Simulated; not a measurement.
Reactions of CH4F2SSi, SMILES `F[SiH2]C(F)S`.

Computed with an electronic-structure code on PBE0-D4/def2-TZVP structures; ΔE is electronic, products minus reactants. CCSD(T)/CBS is the MP2 limit (def2-TZVPP, def2-QZVPP) plus CCSD(T) − MP2 in def2-TZVPP, frozen cores. This one scheme is used for every species. DFT in def2-TZVPP. For Se outer-core shells are correlated without core-valence functions, which leaves a few kJ/mol of doubt a bond. Scalar relativity is left out up to krypton. One conformer a species, not always the lowest.

| reaction | CCSD(T)/CBS(def2) (kJ/mol) |
| --- | --- |
| `F[SiH2]C(F)S` + `C#CNC` → `C#CN(C)[SiH2]F` + `FCS` | -87 |
| `F[SiH2]C(F)S` + `OC[SeH]` → `F[SiH2]OC[SeH]` + `FCS` | -125 |
| `F[SiH2]C(F)S` + `OBO` → `OB(O)[SiH2]F` + `FCS` | ? |
| `F[SiH2]C(F)S` + `[AlH2][NH][SiH3]` → `F[SiH2][AlH][NH][SiH3]` + `FCS` | -5 |
| `F[SiH2]C(F)S` + H₂Se → `FC(S)[SeH]` + `F[SiH3]` | 39 |
| `F[SiH2]C(F)S` + `[CH3][ZnH]` → `[CH3][Zn][CH](F)S` + `F[SiH3]` | 6 |
| `F[SiH2]C(F)S` + `CN[SiH](O)O` → `CN([SiH2]F)[SiH](O)O` + `FCS` | -89 |
| `F[SiH2]C(F)S` + `C[SiH3]` → `C[SiH2][SiH2]F` + `FCS` | ? |

**Question.** Fill in the missing values. (An estimate is asked.)

**Answer.** The program gave: `F[SiH2]C(F)S` + `OBO` → `OB(O)[SiH2]F` + `FCS`: +19.8 kJ/mol; `F[SiH2]C(F)S` + `C[SiH3]` → `C[SiH2][SiH2]F` + `FCS`: -3.6 kJ/mol.

Largest T1 diagnostic: 0.014, for `[CH3][ZnH]`.

Wall-clock times of runs on species here (3 to 15 atoms): PBE0-D4/def2-TZVPP single point (19 runs), 0.55 to 15 s each on 2 to 4 threads, plus one NVIDIA H100 GPU for one of the runs; PBE0-D4/def2-TZVP vibrational analysis (13 runs), 4.5 s to 4.3 min each on 2 to 4 threads. They ran on various AMD EPYC, Arm Neoverse and Intel Xeon processors (where recorded). Some hosts and some GPUs were shared, so the times are rough. The program was a development build.
